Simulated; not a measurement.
Members of the series diradicals and antiaromatic rings; each row names its spin state. Gas-phase values, no solvent. One relaxed conformer stands for each flexible species; it need not be the lowest. Strings in code marks are SMILES.

Quantity: adiabatic spin-state energy, in kcal/mol. The DFT solution of `C1=C[CH+]C=C1` is unstable or spin-contaminated; the geometry comes from it. HF references are unrestricted for open shells and restricted for singlets. The restricted reference of `C1=CC=C1`, `[CH2]S[CH2]`, `C1=C[CH+]C=C1` and `B1C=CC=C1` is unstable towards unrestricted orbitals.

A: `B1C=CC=C1`: multiplicity 3 minus multiplicity 1
B: `[CH2]S[CH2]`: multiplicity 3 minus multiplicity 1
C: `C1=C[CH+]C=C1`: multiplicity 3 minus multiplicity 1
D: `C1=CC=C1`: multiplicity 3 minus multiplicity 1

### Question
Rank these by adiabatic spin-state energy (lowest first), as frozen-core CCSD(T)/6-31g // B3LYP-D3(BJ)/def2-TZVP gives it.

### Answer
C (-7.42 kcal/mol), B (6.72 kcal/mol), D (14.7 kcal/mol), A (23.4 kcal/mol)
